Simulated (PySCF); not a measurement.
## `[OH][Nb]([OH])([OH])=[Se]`, H₃NbO₃Se: shieldings with and without spin–orbit coupling

Bonds: Nb1-Se2 2.286 Å, Nb1-O3 1.879 Å, Nb1-O5 1.877 Å, Nb1-O7 1.876 Å. O3 carries H4; O5 carries H6; O7 carries H8.

Calculated values (PySCF 2.14.0): GIAO shieldings, PBE0/pcJ-1 (dyall-v2z on Nb, dyall-v2z on Se), gas phase, Gaussian nuclear model, structure from PBE0-D3(BJ)/def2-SVP.

Equivalent atoms are averaged.

Isotropic shieldings, Schrödinger Hamiltonian:
```tsv
atoms	σ (ppm)
Nb1	-595
Se2	-532
O3/O5/O7	58.7
H4/H6/H8	23.61
```

(1) Give the shieldings of the two-component calculation and the changes.

(2) How much does spin–orbit coupling lower the total energy, and what happens to the HOMO–LUMO gap?

Answers

(1) 
```json
{"atoms": "Nb1", "place against the nearest atom past Zn": "itself", "scalar change": "+200", "spin change": "+272", "σ, full (ppm)": "-123"}
{"atoms": "Se2", "place against the nearest atom past Zn": "itself", "scalar change": "+100", "spin change": "+362", "σ, full (ppm)": "-71"}
{"atoms": "O3/O5/O7", "place against the nearest atom past Zn": "bonded", "scalar change": "+14.4", "spin change": "+1.7", "σ, full (ppm)": "74.8"}
{"atoms": "H4/H6/H8", "place against the nearest atom past Zn": "2 bonds away", "scalar change": "+0.36", "spin change": "+0.90", "σ, full (ppm)": "24.87"}
```

Scalar change: spin-free X2C less non-relativistic. Spin change: spin–orbit X2C less spin-free X2C; at a heavy nucleus it also holds the spin-dependent field terms, which shield all compounds of the element alike (a few ppm at F already). At H4/H6/H8 (2 bonds away): shielded by 0.90 ppm, so its chemical shift falls against a spin-free estimate.

(2) With screened-nuclear spin–orbit coupling the energy falls by 7.8 eV, nearly all of it in the cores of the heavy atoms; the gap goes from 5.46 to 5.33 eV.

Run times: 3 timed runs behind this (inputs of 8 atoms) needed 96 s to 6.9 min of wall time each, on one thread of Arm Neoverse V2. The hosts were shared with other jobs.
